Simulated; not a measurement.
Ionisation ladder of lutetium, from Lu to Lu11+. Each ion is in the ground configuration listed by NIST, and IE = E(next ion) - E(this ion). All-electron calculation, Dirac Kohn-Sham, PBE, spin-unpolarised, spherical densities, point nucleus; open shells fill j = l - 1/2 first. Program: a radial shooting solver on a logarithmic mesh with Libxc functionals.

\begin{tabular}{lrrrrrrrrr}
species & configuration & E (hartree) & IE, Delta-SCF (eV) & -e(HOMO) (eV) & HOMO & <r> HOMO (bohr) & IE, NIST (eV) & kind & error (eV) \\ \hline
Lu & [Xe] 4f14 5d1 6s2 & -14581.0951 & 5.447 & 1.866 & 5d3/2 & 2.85 & 5.426 & exp. & +0.021 \\
Lu+ & [Xe] 4f14 6s2 & -14580.8950 & 14.269 & 11.046 & 6s1/2 & 3.27 & 14.13 & semi-emp. & +0.139 \\
Lu2+ & [Xe] 4f14 6s1 & -14580.3706 & 21.067 & 17.577 & 6s1/2 & 3.06 & 20.959 & exp. & +0.108 \\
Lu3+ & [Xe] 4f14 & -14579.5964 & 45.883 & 35.467 & 4f7/2 & 0.723 & 45.25 & semi-emp. & +0.634 \\
Lu4+ & [Xe] 4f13 & -14577.9102 & 68.327 & 56.718 & 4f7/2 & 0.688 & 66.8 & semi-emp. & +1.527 \\
Lu5+ & [Xe] 4f12 & -14575.3992 & 108.37 & 80.298 & 4f7/2 & 0.660 & 98 & theory & +10.4 \\
Lu6+ & [Kr] 4d10 4f13 5s2 5p4 & -14571.4169 & 113.07 & 92.586 & 4f7/2 & 0.672 & 117 & theory & -3.9 \\
Lu7+ & [Kr] 4d10 4f13 5s2 5p3 & -14567.2615 & 130.20 & 111.62 & 4f7/2 & 0.664 & 136 & theory & -5.8 \\
Lu8+ & [Kr] 4d10 4f13 5s2 5p2 & -14562.4767 & 145.03 & 131.33 & 4f7/2 & 0.656 & 159 & theory & -14.0 \\
Lu9+ & [Kr] 4d10 4f12 5s2 5p2 & -14557.1471 & 179.18 & 159.02 & 4f7/2 & 0.634 & 185 & theory & -5.8 \\
Lu10+ & [Kr] 4d10 4f12 5s2 5p1 & -14550.5625 & 198.69 & 181.05 & 4f7/2 & 0.627 & 205 & theory & -6.3 \\
Lu11+ & [Kr] 4d10 4f12 5s2 & -14543.2609 & 219.13 & 203.67 & 4f7/2 & 0.621 & 238 & theory & -18.9 \\
\end{tabular}

Reference values: NIST Atomic Spectra Database (exp. = measured, semi-emp. = semi-empirical, theory = theoretical value adopted there). The ionisation energy per charge of the ion left behind rises most, in proportion, at Lu3+ ([Xe] 4f14), from 7.022 to 11.471 eV. Against the entries that are not theoretical the mean signed error is +1.1 % and the largest +2.3 %. Spin polarisation and multiplet splitting are left out, so open shells lie too high by an amount that depends on their filling.

Beside tabulated values, note that spin-unpolarised runs miss the spin-polarisation part of the exchange energy of open shells.

Time and hardware: 13 timed runs behind this took 0.2 to 5.3 s of wall time each (median 0.22 s), on one thread (processor not recorded).
